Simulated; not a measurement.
Computed with an electronic-structure code on PBE0-D4/def2-TZVP structures; ΔE is electronic, products minus reactants. CCSD(T)/CBS is the MP2 limit (def2-TZVPP, def2-QZVPP) plus CCSD(T) − MP2 in def2-TZVPP, frozen cores. DFT in def2-TZVPP. B3LYP here is the variant with VWN-RPA as its local correlation; programs differ in this. One conformer a species, not always the lowest.

`C=N[SiH](C)[SiH3]` + `OC(F)(F)F` → `FC(F)(F)O[SiH3]` + `C=N[SiH2]C`  (cleavage of the Si–Si bond)

```json
{"level": "r2SCAN-D4", "ΔE (kJ/mol)": "-81.1", "difference from CCSD(T)/CBS": "7.7"}
{"level": "B3LYP-D4", "ΔE (kJ/mol)": "-86.9", "difference from CCSD(T)/CBS": "1.9"}
{"level": "ωB97X-V", "ΔE (kJ/mol)": "-87.7", "difference from CCSD(T)/CBS": "1.1"}
{"level": "ωB97M-V", "ΔE (kJ/mol)": "-92.0", "difference from CCSD(T)/CBS": "-3.2"}
{"level": "B2PLYP", "ΔE (kJ/mol)": "-94.4", "difference from CCSD(T)/CBS": "-5.6"}
{"level": "r2SCAN", "ΔE (kJ/mol)": "-82.1", "difference from CCSD(T)/CBS": "6.7"}
{"level": "PBE0", "ΔE (kJ/mol)": "-71.9", "difference from CCSD(T)/CBS": "16.9"}
{"level": "B3LYP", "ΔE (kJ/mol)": "-91.9", "difference from CCSD(T)/CBS": "-3.1"}
{"level": "MP2/def2-TZVPP", "ΔE (kJ/mol)": "-94.4", "difference from CCSD(T)/CBS": "-5.6"}
{"level": "SCS-MP2/def2-TZVPP", "ΔE (kJ/mol)": "-100.0", "difference from CCSD(T)/CBS": "-11.2"}
{"level": "CCSD(T)/def2-TZVPP", "ΔE (kJ/mol)": "-87.7", "difference from CCSD(T)/CBS": "1.1"}
{"level": "MP2/def2-QZVPP", "ΔE (kJ/mol)": "-95.9", "difference from CCSD(T)/CBS": "-7.1"}
{"level": "SCS-MP2/def2-QZVPP", "ΔE (kJ/mol)": "-101.1", "difference from CCSD(T)/CBS": "-12.3"}
{"level": "HF/CBS(def2)", "ΔE (kJ/mol)": "-117.9", "difference from CCSD(T)/CBS": "-29.1"}
{"level": "MP2/CBS(def2)", "ΔE (kJ/mol)": "-95.5", "difference from CCSD(T)/CBS": "-6.7"}
{"level": "CCSD/CBS(def2)", "ΔE (kJ/mol)": "-92.7", "difference from CCSD(T)/CBS": "-3.9"}
{"level": "CCSD(T)/CBS", "ΔE (kJ/mol)": "-88.8", "difference from CCSD(T)/CBS": "0"}
```

Largest T1 diagnostic among the species: 0.013.

The D4 term adds +5.0 kJ/mol with B3LYP and +3.1 kJ/mol with PBE0; it sums over pairs of atoms, weighted by their polarisabilities, and B3LYP, whose exchange is more repulsive, gets the larger term. In def2-TZVPP, CCSD(T) changes the Hartree–Fock value by +27.5 kJ/mol (the triples alone add +3.9 kJ/mol) and MP2 changes it by +20.8 kJ/mol.

CCSD(T)/CBS has its own doubt, a few kJ/mol and more with outer-core shells, so smaller differences from it don't rank the levels.

Wall-clock times of runs on species here (6 to 14 atoms): PBE0-D4/def2-TZVPP single point (4 runs), 1.6 to 7 s each; r2SCAN-D4/def2-TZVPP single point (4 runs), 2.7 to 10 s each; B97M-V/def2-TZVPP single point (3 runs), 3.9 to 8 s each; wB97M-V/def2-TZVPP single point (4 runs), 5.5 to 26 s each; PBE0-D4/def2-TZVP relaxation (4 runs), 16 to 65 s each; CCSD(T)/def2-TZVPP single point (4 runs), 26 s to 22 min each. They ran on 2 to 4 threads of Arm Neoverse N1 or Arm Neoverse V1 (where recorded). Some hosts were shared, so the times are rough. The program was a development build.
